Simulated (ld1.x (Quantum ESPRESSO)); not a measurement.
**Plane-wave convergence, PAW potential for mendelevium**

mendelevium (Md), PAW, made with ld1.x (Quantum ESPRESSO) 7.5 (PBEsol, scalar-relativistic). Core [Xe] 4f14 5d10, reference 5f13 6s2 6p6 6d1 7s1 7p0. Waves: 6s (bound): rcut 1.55, rcutus 1.60 bohr; 7s (bound): rcut 1.55, rcutus 1.60 bohr; 6p (bound): rcut 2.20, rcutus 2.95 bohr; 7p (bound, empty): rcut 2.20, rcutus 2.95 bohr; 6d (bound): rcut 3.00, rcutus 3.45 bohr; 6d channel at 0.8 Ry: rcut 3.00, rcutus 3.45 bohr; 5f (bound): rcut 1.05, rcutus 1.30 bohr; 5f channel at 0.25 Ry: rcut 1.05, rcutus 1.30 bohr. Local part: all-electron potential smoothed inside 3.30 bohr (lloc = -1). Core correction: a·sin(br)/r model core inside 1.15 bohr. Augmentation charge: BESSEL, radius 1.05 bohr.

The pseudo-atom Hamiltonian at the reference potential is diagonalised in spherical Bessel functions j_l(qr) that vanish at 20 bohr, with q² up to the cutoff. All-electron valence levels (Ry): 6s -4.5807, 7s -0.3217, 6p -1.8795, 7p -0.0786, 6d -0.0488, 5f -0.4153.

Question: How do the lowest levels (Ry) of each channel move with the cutoff, and are there ghosts?

Answer:

| cutoff (Ry) | s #1 | s #2 | s #3 | p #1 | p #2 | p #3 | d #1 | d #2 | f #1 | f #2 | Σ f·Δε (mRy) |
| --- | --- | --- | --- | --- | --- | --- | --- | --- | --- | --- | --- |
| 8 | -4.3354 | -0.3075 | -0.0170 | -1.8776 | -0.0605 | 0.0447 | -0.0486 | 0.0437 | 0.0779 | 0.1960 | 6930.1 |
| 15 | -4.5634 | -0.3216 | -0.0188 | -1.8795 | -0.0780 | 0.0355 | -0.0487 | 0.0437 | 0.0779 | 0.1959 | 6448.3 |
| 21 | -4.5797 | -0.3217 | -0.0188 | -1.8795 | -0.0783 | 0.0353 | -0.0488 | 0.0437 | 0.0779 | 0.1958 | 6415.2 |
| 30 | -4.5805 | -0.3217 | -0.0188 | -1.8795 | -0.0784 | 0.0352 | -0.0488 | 0.0437 | 0.0779 | 0.1955 | 6413.2 |
| 45 | -4.5806 | -0.3218 | -0.0188 | -1.8795 | -0.0785 | 0.0352 | -0.0488 | 0.0437 | 0.0367 | 0.0788 | 5877.2 |
| 60 | -4.5807 | -0.3218 | -0.0188 | -1.8796 | -0.0785 | 0.0352 | -0.0488 | 0.0437 | -0.3276 | 0.0780 | 1141.4 |
| 80 | -4.5807 | -0.3218 | -0.0188 | -1.8796 | -0.0785 | 0.0352 | -0.0488 | 0.0437 | -0.4122 | 0.0780 | 41.1 |
| 100 | -4.5807 | -0.3218 | -0.0188 | -1.8796 | -0.0785 | 0.0352 | -0.0488 | 0.0437 | -0.4134 | 0.0780 | 25.9 |
| 140 | -4.5807 | -0.3218 | -0.0188 | -1.8796 | -0.0785 | 0.0352 | -0.0488 | 0.0437 | -0.4152 | 0.0780 | 3.1 |
| 200 | -4.5807 | -0.3218 | -0.0188 | -1.8796 | -0.0785 | 0.0352 | -0.0488 | 0.0437 | -0.4153 | 0.0780 | 0.6 |
| 260 | -4.5807 | -0.3218 | -0.0188 | -1.8796 | -0.0785 | 0.0352 | -0.0488 | 0.0437 | -0.4154 | 0.0780 | 0.1 |
| 400 | -4.5807 | -0.3218 | -0.0188 | -1.8796 | -0.0785 | 0.0352 | -0.0488 | 0.0437 | -0.4154 | 0.0780 | 0.0 |

Result: no extra level below or beside the all-electron valence levels (s, p, d, f tested); 10 mRy is reached at 120 Ry and 1 mRy at 200 Ry.

Test run stopped at test 1 of 7 (negative rho).

Timing: the run behind this needed 1.8 s of wall time on one thread (processor not recorded).
